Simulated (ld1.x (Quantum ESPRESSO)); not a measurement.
**Hf TM semilocal: all-electron and pseudo phase curves**

```
Element                 : Hf
Generator               : ld1.x (Quantum ESPRESSO) 7.5
Type                    : norm-conserving Troullier–Martins (semilocal form)
Functional              : PBEsol
Relativity              : scalar-relativistic
Frozen core             : [Kr] 4d10 4f14
Valence charge          : 12
Reference configuration : 5s2 5p6 5d2 6s2 6p0
Partial waves           : 5p (bound): rc 1.95 bohr; 5d (bound): rc 1.75 bohr; 5s (bound): rc 1.45 bohr
Local potential         : the s channel
Core correction         : none
```

Occupied shells without a wave of their own: 6s. They enter only through the test configuration that unscreens the potential.

The phase is arctan(r·u′/u) with u = r·R(r), unwrapped; energies in Ry, scanned from -7 to 5 Ry. A pole is an energy at which the radial function vanishes at the test radius. The pseudo phase is shifted by a multiple of π to meet the all-electron one at the reference energy, and phase errors are pseudo minus all-electron; the curves can meet again beyond the range given. Levels narrower than the energy grid can be missing from the lists of poles.

```tsv
channel	radius (bohr)	reference energy (Ry)	poles, all-electron	poles, pseudo	unbroken range about the reference energy with phases within 0.05 rad	phase error 1 Ry above the reference energy (rad)
s	2.15	-4.93	-4.69	-4.69, 4.92	below -0.5	-0.001
p	2.15	-2.62	-2.04	-2.04	below 0.8	-0.004
d	2.15	-0.20	1.68	1.66	the whole range	-0.001
```

The potential misses its own reference levels by up to 0.3 eV.

Phases in the s channel:

| E (Ry) | all-electron | pseudo |
| --- | --- | --- |
| -7.00 | 1.342 | 1.342 |
| -6.74 | 1.330 | 1.330 |
| -6.48 | 1.315 | 1.315 |
| -6.22 | 1.294 | 1.294 |
| -5.96 | 1.263 | 1.262 |
| -5.70 | 1.208 | 1.207 |
| -5.44 | 1.073 | 1.071 |
| -5.18 | 0.323 | 0.318 |
| -4.92 | -1.344 | -1.344 |
| -4.66 | -1.587 | -1.587 |
| -4.40 | -1.666 | -1.666 |
| -4.14 | -1.708 | -1.709 |
| -3.88 | -1.736 | -1.737 |
| -3.62 | -1.758 | -1.760 |
| -3.36 | -1.777 | -1.780 |
| -3.10 | -1.795 | -1.798 |
| -2.84 | -1.813 | -1.816 |
| -2.58 | -1.831 | -1.835 |
| -2.32 | -1.850 | -1.856 |
| -2.06 | -1.871 | -1.879 |
| -1.80 | -1.895 | -1.905 |
| -1.54 | -1.922 | -1.935 |
| -1.28 | -1.954 | -1.971 |
| -1.02 | -1.992 | -2.015 |
| -0.76 | -2.039 | -2.071 |
| -0.50 | -2.098 | -2.144 |
| -0.24 | -2.174 | -2.243 |
| 0.02 | -2.276 | -2.383 |
| 0.28 | -2.418 | -2.586 |
| 0.54 | -2.616 | -2.876 |
| 0.80 | -2.889 | -3.246 |
| 1.06 | -3.224 | -3.616 |
| 1.32 | -3.562 | -3.909 |
| 1.58 | -3.840 | -4.113 |
| 1.84 | -4.043 | -4.253 |
| 2.10 | -4.187 | -4.353 |
| 2.36 | -4.292 | -4.427 |
| 2.62 | -4.369 | -4.483 |
| 2.88 | -4.429 | -4.528 |
| 3.14 | -4.476 | -4.564 |
| 3.40 | -4.514 | -4.595 |
| 3.66 | -4.545 | -4.621 |
| 3.92 | -4.572 | -4.643 |
| 4.18 | -4.595 | -4.663 |
| 4.44 | -4.615 | -4.682 |
| 4.70 | -4.632 | -4.699 |
| 4.96 | -4.648 | -4.715 |

The calculation behind this took 7.5 s of wall time on one thread (processor not recorded).
